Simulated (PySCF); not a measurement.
CH4OZn, charge +1, doublet, geometry from GFN2-xTB (such geometries of metal compounds can be far from the true shape) (a state made from the parent by changing its charge; the spin is typed, not shown lowest).

Input for PySCF:
```python
from pyscf import gto, scf, dft, solvent

mol = gto.M(
    atom='''
Zn   -0.067139    0.016418    0.228541
C    -0.090452    1.602715   -1.123459
H    -0.856680    2.304446   -0.795699
H    -0.328611    1.060012   -2.041526
H     0.927046    1.993728   -1.072832
O     0.323486   -1.660281    0.331605
H     0.227245   -2.184769    1.141737
''',
    basis='def2-svp',
    charge=1,
    spin=1,
    verbose=4,
)

mf = dft.UKS(mol)
mf.xc = 'b3lyp'
mf = mf.PCM()
mf.with_solvent.method = 'IEF-PCM'
mf.with_solvent.eps = 7.4257
mf.kernel()
```

Task: What does this run give for the <S^2>, Mulliken (on the basis functions themselves) charges in atom order, HOMO energy?

Result: 
```yaml
"<S^2>": 0.756
Mulliken (on the basis functions themselves) charges in atom order: Zn1 1.04, C2 -0.15, H3 0.14, H4 0.15, H5 0.14, O6 -0.54, H7 0.22
HOMO energy: -8.62 eV
```

These values belong to the state on which the SCF converged, which isn't shown to be the lowest.

Task: Roughly what does it cost on one core?

Result: roughly 40 core-seconds.
